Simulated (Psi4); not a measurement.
Cl$_{5}$Ta (SMILES [Cl][Ta]([Cl])([Cl])([Cl])[Cl]), singlet, at a GFN2-xTB geometry (such geometries of metal compounds can be far from the true shape) (core potentials on Ta).

Input for Psi4:
```
memory 2 GB

molecule {
0 1
Ta   -0.00000000    0.00000000    0.00000000
Cl    1.59861123   -0.60586928    1.55347509
Cl   -1.59861123    0.60586928   -1.55347509
Cl    0.28032479    2.17020709    0.55793071
Cl    1.25052377   -0.91398127   -1.64331859
Cl   -1.53084855   -1.25622582    1.08538789
}

set {
  basis def2-svpd
}

energy('cam-b3lyp')
print_variables()
```

Q: Estimate the nuclear repulsion energy that Psi4 1.11 with CAM-B3LYP/def2-SVPD returns for this input.

A: 691.0654 Eh

Q: What is the computed dipole moment (CAM-B3LYP/def2-SVPD)?

A: 0.00 D
